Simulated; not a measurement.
Reactions of CH₅FOSn (`[CH3][SnH]([OH])[F]`).

Computed with an electronic-structure code on PBE0-D4/def2-TZVP structures; ΔE is electronic, products minus reactants. CCSD(T)/CBS is the MP2 limit (def2-TZVPP, def2-QZVPP) plus CCSD(T) − MP2 in def2-TZVPP, frozen cores. This one scheme is used for every species, atoms too. DFT in def2-TZVPP. B3LYP here is the variant with VWN-RPA as its local correlation; programs differ in this. Open shells (•) are unrestricted, without spin–orbit coupling. Spin–orbit coupling would lower the free atoms: a little for C, F, O; strongly for Sn. def2 core potentials past Kr. For Br, Ge, Se, Sn outer-core shells are correlated without core-valence functions, so the limit isn't a true one: a few kJ/mol of doubt a bond, and 10 to 20 or more in all where bonds break to atoms. Scalar relativity is left out up to krypton. One conformer a species, not always the lowest.

```tsv
reaction	r2SCAN-D4 (kJ/mol)	CCSD/CBS(def2) (kJ/mol)	B3LYP-D4 (kJ/mol)	CCSD(T)/CBS(def2) (kJ/mol)
`[CH3][SnH]([OH])[F]` → `[CH3][Sn][F]` + H₂O	54	48	31	52
`[CH3][SnH]([OH])[F]` + `[F][Al]([SH])[Br]` → `[CH3][SnH]([OH])[Br]` + `[F][Al]([F])[SH]`	-66	-72	-69	-70
`[CH3][SnH]([OH])[F]` + `[SiH3][SiH2][SeH]` → `C[SiH]([SiH3])[SeH]` + `[OH][SnH2][F]`	-8	-1	-6	-1
`[CH3][SnH]([OH])[F]` + `CN(C)[Si]N` → `[CH3][SnH]([NH2])[F]` + `CN(C)[Si]O`	-5	-9	-7	-8
`[CH3][SnH]([OH])[F]` → C• + F• + 5 H• + O• + Sn•	3044	3031	3026	3079
`[CH3][SnH]([OH])[F]` + `CC(F)C(=N)O` → `[CH3][Sn]([OH])([OH])[F]` + `CC(F)C=N`	-42	-58	-46	-58
`[CH3][SnH]([OH])[F]` + `CCO` → `CC[O][SnH]([CH3])[F]` + H₂O	2	-3	-1	-5
`[CH3][SnH]([OH])[F]` + `[NH2][Ge][Br]` → `[CH3][SnH]([F])[Br]` + `[NH2][Ge][OH]`	-20	-23	-19	-22
`[CH3][SnH]([OH])[F]` → `C[O][SnH2][F]`	95	101	90	103
`[CH3][SnH]([OH])[F]` + `[OH][SnH]([F])[F]` → `[CH3][SnH]([OH])[OH]` + `[F][SnH]([F])[F]`	17	17	18	16
```

Largest T1 diagnostic: 0.015, for `[CH3][Sn][F]`.

Wall times of runs on species here (3 to 15 atoms): PBE0-D4/def2-TZVPP single point (24 runs), 0.2 to 30 s each on 2 to 4 threads, plus one NVIDIA H100 GPU for one of the runs; PBE0-D4/def2-TZVP vibrational analysis (19 runs), 0.8 s to 3.4 min each on 2 to 4 threads. They ran on various AMD EPYC, Arm Neoverse and Intel Xeon processors (where recorded). Some hosts and some GPUs were shared with other jobs. The program was a development build.
